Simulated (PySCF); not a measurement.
Calculation: PBE0-D4/def2-TZVP // PBE0-D4/def2-SVP run with PySCF. Isolated molecules, 0 K electronic values unless said otherwise. Delta-SCF ions had no search for a lower state. 

Reference species (SMILES): `[SiH3]c1cc(Cl)cc2ccccc12` (neutral, multiplicity 1).

```
Quantity                                  Result
--------------------------------------  --------
LUMO                                    -1.71 eV
vertical ionisation energy (Delta-SCF)   8.14 eV
S1 oscillator strength                     0.044
```

After one change: the LUMO hardly moves; the vertical ionisation energy (Delta-SCF) stays essentially unchanged; the S1 oscillator strength falls by 0.013.

Problem. What was changed between the two runs? The new species is one of these.
(A) `[SiH3]c1ccc(Cl)c2ccccc12`
(B) `[SiH3]c1cccc2c(Cl)cccc12`
(C) `[SiH3]c1cccc2cc(Cl)ccc12`

Solution. C, `[SiH3]c1cccc2cc(Cl)ccc12`
